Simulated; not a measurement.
A short molecular-dynamics run on CH₆GaInO (`[CH3][GaH][O][InH2]`).

```yaml
crystal:
  periodic: [false, false, false]
  atoms:
    - {symbol: C, position_ang: [-0.203167, 1.753141, 0.112805]}
    - {symbol: Ga, position_ang: [-0.759359, 0.159526, 1.125428]}
    - {symbol: O, position_ang: [-0.168887, -1.441326, 0.616707]}
    - {symbol: In, position_ang: [0.803627, -2.112540, -0.972602]}
    - {symbol: H, position_ang: [0.196678, 1.487895, -0.867299]}
    - {symbol: H, position_ang: [-1.038935, 2.443863, -0.019585]}
    - {symbol: H, position_ang: [0.575027, 2.287930, 0.665440]}
    - {symbol: H, position_ang: [-1.680028, 0.142537, 2.394590]}
    - {symbol: H, position_ang: [0.961490, -0.985946, -2.260273]}
    - {symbol: H, position_ang: [1.313554, -3.735071, -0.795221]}
basis:
  gaussian: {orbitals: def2-SVP}
hamiltonian: {xc: {name: r2SCAN}}
md: {timestep: 2 fs, n_steps: 50, ensemble: nvt_langevin, temperature: 1500, initial_velocities: maxwell_boltzmann, friction: 0.01, seed: 954}
```

```sh
$ dft run in.yaml --threads 4 --pin off --events-out ev --progress --plain --max-ram 10444MiB
```

```csv
step,time (fs),potential energy (eV),kinetic (eV),T (K),conserved (eV)
0,0.0,-60724.7823,1.7450,1350,–
1,2.0,-60724.1490,1.6023,1240,–
2,4.0,-60724.2694,1.5429,1194,–
3,6.0,-60723.7615,1.1410,883,–
4,8.0,-60723.8484,1.0344,800,–
5,10.0,-60724.2624,1.3715,1061,–
6,12.0,-60724.1144,1.4257,1103,–
7,14.0,-60724.1713,1.6321,1263,–
8,16.0,-60723.9146,1.5111,1169,–
9,18.0,-60723.7355,1.4263,1103,–
10,20.0,-60723.9722,1.6106,1246,–
11,22.0,-60724.1743,1.8419,1425,–
12,24.0,-60724.1744,2.1823,1688,–
13,26.0,-60724.0545,1.8694,1446,–
14,28.0,-60723.7177,1.7271,1336,–
15,30.0,-60723.7557,1.7608,1362,–
16,32.0,-60723.8425,1.9002,1470,–
17,34.0,-60723.6750,1.7774,1375,–
18,36.0,-60723.7924,1.8035,1395,–
19,38.0,-60723.3482,1.2903,998,–
20,40.0,-60723.0908,1.2976,1004,–
21,42.0,-60723.0863,1.2169,941,–
22,44.0,-60722.8204,0.9706,751,–
23,46.0,-60723.3986,1.3725,1062,–
24,48.0,-60723.3758,1.2776,988,–
25,50.0,-60723.3213,1.3885,1074,–
26,52.0,-60723.4371,1.4312,1107,–
27,54.0,-60723.1492,1.1088,858,–
28,56.0,-60723.3366,1.1059,856,–
29,58.0,-60723.5190,1.3189,1020,–
30,60.0,-60723.5810,1.3871,1073,–
31,62.0,-60723.6944,1.5355,1188,–
32,64.0,-60723.7100,1.6588,1283,–
33,66.0,-60723.7116,1.7041,1318,–
34,68.0,-60723.9733,1.8483,1430,–
35,70.0,-60723.9593,1.8744,1450,–
36,72.0,-60723.9739,1.7312,1339,–
37,74.0,-60724.1176,1.7838,1380,–
38,76.0,-60723.6997,1.2933,1001,–
39,78.0,-60723.8230,1.1238,869,–
40,80.0,-60723.8067,1.1370,880,–
41,82.0,-60723.7747,0.9941,769,–
42,84.0,-60724.0401,1.0613,821,–
43,86.0,-60723.7249,0.9436,730,–
44,88.0,-60723.7723,0.9762,755,–
45,90.0,-60723.6535,0.9924,768,–
46,92.0,-60723.5289,0.9460,732,–
47,94.0,-60723.8828,1.1254,871,–
48,96.0,-60724.0172,1.2729,985,–
49,98.0,-60723.8124,1.1588,896,–
50,100.0,-60723.8580,1.2063,933,–
```

Velocities are drawn at the set temperature; a run this short doesn't reach equilibrium.

Frames (Å, forces in eV/Å):

```xyz
10
time=0.0 fs
C    -0.203    1.753    0.113   -0.100   -0.296    0.170
Ga   -0.759    0.160    1.125   -0.052    0.109    0.049
O    -0.169   -1.441    0.617   -0.225    0.093    0.393
In    0.804   -2.113   -0.973    0.221   -0.148   -0.351
H     0.197    1.488   -0.867    0.121   -0.065   -0.288
H    -1.039    2.444   -0.020   -0.243    0.198   -0.032
H     0.575    2.288    0.665    0.216    0.148    0.161
H    -1.680    0.143    2.395    0.033   -0.013   -0.041
H     0.961   -0.986   -2.260    0.009    0.048   -0.075
H     1.314   -3.735   -0.795    0.019   -0.073    0.014
10
time=6.0 fs
C    -0.257    1.727    0.139    0.845    3.742   -0.512
Ga   -0.759    0.162    1.140    0.176    0.310    0.294
O    -0.046   -1.375    0.628   -0.242    0.159    0.405
In    0.792   -2.103   -0.983    0.609   -1.944   -0.204
H     0.264    1.220   -0.728   -1.244    0.870   -0.380
H    -1.092    2.670    0.001    1.934   -3.084   -0.376
H     0.650    2.426    0.405   -1.291   -1.404    0.513
H    -1.732    0.040    2.283   -0.602   -0.108    0.675
H     1.261   -1.245   -2.363    0.007    0.379   -0.276
H     1.073   -3.914   -0.755   -0.191    1.080   -0.138
10
time=12.0 fs
C    -0.257    1.759    0.154    1.653   -4.016   -0.513
Ga   -0.748    0.172    1.161   -0.846    0.188    0.899
O     0.076   -1.301    0.629   -0.323    0.363    0.686
In    0.792   -2.104   -0.992    1.055   -0.073   -1.378
H     0.029    1.201   -0.770   -0.141    0.214   -0.042
H    -0.949    2.418   -0.149   -3.295    2.779   -0.905
H     0.628    2.282    0.331    1.904    1.058    1.040
H    -1.904   -0.105    2.254    0.530    0.173   -0.404
H     1.543   -1.322   -2.423   -0.481   -0.038    0.618
H     0.848   -3.764   -0.724   -0.056   -0.648   -0.001
10
time=18.0 fs
C    -0.232    1.761    0.117   -2.561    0.471   -2.314
Ga   -0.737    0.185    1.183   -0.403   -0.036   -0.041
O     0.233   -1.204    0.626   -0.387    0.520    0.899
In    0.802   -2.104   -0.999    0.668   -1.041   -0.405
H    -0.296    1.217   -0.878    1.325   -0.104    0.622
H    -1.132    2.466   -0.343    2.305   -0.574    2.284
H     0.800    2.141    0.360   -1.047    0.192   -0.624
H    -1.905   -0.256    2.158    0.294    0.278   -0.068
H     1.678   -1.458   -2.301   -0.026    0.426   -0.277
H     0.676   -3.801   -0.718   -0.169   -0.133   -0.076
10
time=24.0 fs
C    -0.251    1.737    0.033    2.127   -2.414    1.021
Ga   -0.721    0.196    1.205    0.561    0.289   -1.191
O     0.396   -1.084    0.636   -0.208   -0.025    0.280
In    0.821   -2.107   -1.006    0.240   -1.692    0.264
H    -0.101    1.195   -0.903   -0.156    0.035   -0.470
H    -0.843    2.562   -0.083   -2.102    2.406   -0.364
H     0.764    2.100    0.281   -0.072   -0.125    0.185
H    -1.853   -0.299    2.092   -0.334    0.030    0.539
H     1.803   -1.435   -2.258   -0.170    0.134   -0.027
H     0.469   -3.952   -0.779    0.114    1.363   -0.237
10
time=30.0 fs
C    -0.239    1.723   -0.059   -0.344    2.221    1.728
Ga   -0.696    0.194    1.224    0.219    0.409   -1.227
O     0.550   -0.970    0.678   -0.090   -0.789   -0.499
In    0.847   -2.115   -1.003    0.645    1.155    0.416
H     0.094    1.211   -0.975   -1.129    0.349   -0.713
H    -0.702    2.849    0.000    0.384   -2.938   -0.964
H     0.781    2.013    0.208    0.618   -0.100    0.920
H    -1.840   -0.329    2.197    0.381    0.360   -0.104
H     1.854   -1.315   -2.237   -0.427   -0.223    0.423
H     0.300   -3.699   -0.875   -0.259   -0.445    0.019
10
time=36.0 fs
C    -0.191    1.744   -0.134    1.417   -0.810    1.137
Ga   -0.661    0.189    1.247    0.231    0.579   -1.805
O     0.687   -0.873    0.708   -0.324   -1.213   -0.685
In    0.869   -2.124   -1.004   -0.379    1.329    1.651
H     0.033    1.356   -1.157   -0.515   -0.264    0.450
H    -0.657    2.749   -0.259    0.291   -0.418    0.529
H     0.893    1.747    0.308   -1.542    0.785   -0.660
H    -1.780   -0.212    2.325    0.531    0.257   -0.273
H     1.749   -1.236   -2.103    0.469    0.205   -0.452
H     0.005   -3.557   -0.946   -0.180   -0.450    0.106
10
time=42.0 fs
C    -0.133    1.734   -0.214   -2.379   -0.848    1.007
Ga   -0.626    0.184    1.265    1.701    0.830   -3.299
O     0.795   -0.824    0.715   -0.905   -1.185   -0.579
In    0.888   -2.128   -1.008   -1.048    0.773    1.442
H    -0.171    1.433   -1.257    0.706   -1.240   -0.209
H    -0.633    2.695   -0.367    0.043    0.562    1.184
H     0.798    1.695    0.311    1.427    0.752   -0.482
H    -1.602   -0.041    2.365   -0.626   -0.222    0.964
H     1.876   -1.097   -2.011   -0.067   -0.594    0.008
H    -0.313   -3.602   -0.985    1.149    1.171   -0.037
10
time=48.0 fs
C    -0.149    1.688   -0.258   -1.141    1.706    1.657
Ga   -0.594    0.180    1.266    2.138    0.658   -2.137
O     0.892   -0.833    0.685   -1.816   -0.709   -0.147
In    0.910   -2.126   -1.012    0.575    2.137    0.820
H    -0.242    1.226   -1.271    0.175    0.316    0.561
H    -0.668    2.795   -0.219    0.997   -2.733   -0.174
H     0.926    1.837    0.059   -0.741   -0.227   -0.631
H    -1.485    0.094    2.574    0.224   -0.170   -0.306
H     2.095   -1.134   -1.976   -0.588   -0.951    0.357
H    -0.267   -3.376   -1.092    0.178   -0.027    0.000
10
time=54.0 fs
C    -0.184    1.660   -0.231    2.314   -4.827    0.335
Ga   -0.553    0.181    1.265    3.087    0.606   -1.426
O     0.954   -0.856    0.629   -2.358   -0.059    0.565
In    0.938   -2.113   -1.014   -0.129    1.086    1.404
H    -0.219    1.022   -1.146   -1.069    0.581    0.032
H    -0.632    2.552   -0.205   -2.895    3.671   -0.396
H     0.873    1.940   -0.387    0.449   -0.366    1.145
H    -1.276    0.146    2.711    0.175   -0.230   -0.772
H     2.143   -1.374   -1.806    1.116    0.277   -0.879
H    -0.239   -3.243   -1.174   -0.690   -0.738   -0.008
10
time=60.0 fs
C    -0.191    1.598   -0.194   -2.726    1.070   -1.485
Ga   -0.496    0.191    1.270    3.510    0.379   -1.920
O     0.958   -0.878    0.613   -2.082    0.162    0.693
In    0.964   -2.102   -1.010   -0.165    0.248    0.443
H    -0.548    0.901   -1.049    0.311    1.001    0.718
H    -0.902    2.589   -0.312    1.566   -2.318    0.475
H     0.830    1.899   -0.546   -0.359   -0.429    0.886
H    -1.040    0.092    2.686   -0.492   -0.230    0.343
H     2.322   -1.519   -1.869    0.097   -0.219   -0.223
H    -0.299   -3.314   -1.201    0.340    0.337    0.070
10
time=66.0 fs
C    -0.241    1.569   -0.195   -0.030   -3.227    0.857
Ga   -0.416    0.198    1.255    1.659    0.156   -0.049
O     0.909   -0.897    0.633   -0.750   -0.408    0.098
In    0.993   -2.092   -0.998    0.653    0.435   -0.161
H    -0.826    0.982   -0.913    0.910   -1.085   -1.018
H    -0.966    2.267   -0.271   -2.003    4.112    0.627
H     0.780    1.800   -0.478    0.146    0.025   -0.207
H    -0.968   -0.064    2.740   -0.035    0.107   -0.709
H     2.451   -1.703   -2.006   -0.735   -0.288    0.518
H    -0.297   -3.248   -1.214    0.184    0.173    0.043
10
time=72.0 fs
C    -0.335    1.507   -0.185   -3.502    1.711   -1.051
Ga   -0.330    0.197    1.239   -0.694    0.650    0.826
O     0.851   -0.912    0.668    1.544   -2.199   -1.308
In    1.024   -2.088   -0.995   -0.771    0.238    1.068
H    -0.866    0.885   -1.048    1.083    1.211    1.323
H    -1.091    2.482   -0.018    2.249   -2.268   -0.578
H     0.700    1.769   -0.497   -0.492    0.070    0.110
H    -0.952   -0.243    2.604   -0.141    0.353   -0.085
H     2.330   -1.997   -2.002    0.877    0.218   -0.410
H    -0.282   -3.189   -1.228   -0.154    0.017    0.104
10
time=78.0 fs
C    -0.461    1.454   -0.192    1.800    2.743    3.341
Ga   -0.263    0.208    1.228   -1.850    0.610    0.914
O     0.842   -0.942    0.679    2.541   -2.899   -1.665
In    1.047   -2.083   -0.998   -1.094   -0.395    0.708
H    -0.833    1.010   -1.029   -2.084   -0.961   -2.727
H    -0.804    2.404    0.248   -1.110   -0.026   -0.906
H     0.546    1.756   -0.454    0.949   -0.185   -0.191
H    -1.006   -0.256    2.498   -0.069    0.334    0.407
H     2.318   -2.223   -2.112    0.415    0.259    0.001
H    -0.383   -3.184   -1.173    0.502    0.518    0.118
10
time=84.0 fs
C    -0.516    1.431   -0.181    0.461    1.810   -2.326
Ga   -0.218    0.223    1.212   -1.256   -1.639    1.164
O     0.884   -1.027    0.657    0.959   -0.213    0.268
In    1.054   -2.080   -1.003    0.784   -0.392   -0.760
H    -1.113    1.159   -1.157    1.157    0.185    1.792
H    -0.931    2.372    0.209   -0.200    0.138   -0.199
H     0.579    1.696   -0.441   -1.412   -0.248   -0.203
H    -1.040   -0.142    2.540    0.546    0.397   -0.244
H     2.346   -2.359   -2.203   -0.249    0.437    0.646
H    -0.337   -3.007   -1.081   -0.790   -0.476   -0.137
10
time=90.0 fs
C    -0.533    1.444   -0.198   -4.933    2.731   -0.597
Ga   -0.182    0.233    1.202    0.463   -1.767   -1.187
O     0.936   -1.100    0.647   -0.162    1.813    1.721
In    1.057   -2.068   -1.008   -1.485   -1.319   -0.475
H    -1.214    1.240   -1.099    1.051   -0.816    0.922
H    -1.165    2.455    0.071    2.138   -1.907   -0.039
H     0.434    1.614   -0.540    2.141    1.182   -1.214
H    -0.846    0.064    2.490   -0.471   -0.116    1.757
H     2.212   -2.373   -2.116    1.093    0.086   -0.692
H    -0.468   -2.974   -1.008    0.165    0.114   -0.195
10
time=96.0 fs
C    -0.606    1.504   -0.227    4.007   -1.693   -1.810
Ga   -0.146    0.232    1.195    0.093   -1.222    0.161
O     1.010   -1.132    0.678   -0.692    1.984    1.563
In    1.053   -2.061   -1.018   -1.456   -1.712   -1.050
H    -1.172    1.122   -1.061   -0.946   -0.405   -0.271
H    -0.932    2.420    0.100   -1.372    2.618    0.967
H     0.403    1.757   -0.805   -1.478   -0.429    1.222
H    -0.816    0.182    2.684    0.611    0.004   -0.759
H     2.245   -2.399   -2.193    0.273    0.242    0.060
H    -0.588   -2.994   -1.102    0.959    0.613   -0.082
10
time=100.0 fs
C    -0.621    1.557   -0.273   -1.939   -0.818    2.712
Ga   -0.122    0.222    1.190    0.179   -0.291   -0.044
O     1.064   -1.129    0.715   -0.782    1.440    0.752
In    1.050   -2.057   -1.027   -0.252   -1.071   -0.992
H    -1.211    1.003   -1.045   -0.738    0.897    0.747
H    -0.862    2.571    0.201   -0.981   -1.404   -0.774
H     0.190    1.816   -0.813    3.865    0.708   -2.048
H    -0.760    0.257    2.719    0.583   -0.122   -0.989
H     2.260   -2.386   -2.282   -0.094    0.400    0.577
H    -0.469   -2.955   -1.240    0.159    0.261    0.059
```

It took 2.1 min on 4 threads of an Arm Neoverse V1 on a shared host, with 0.51 GiB of host memory at the peak.
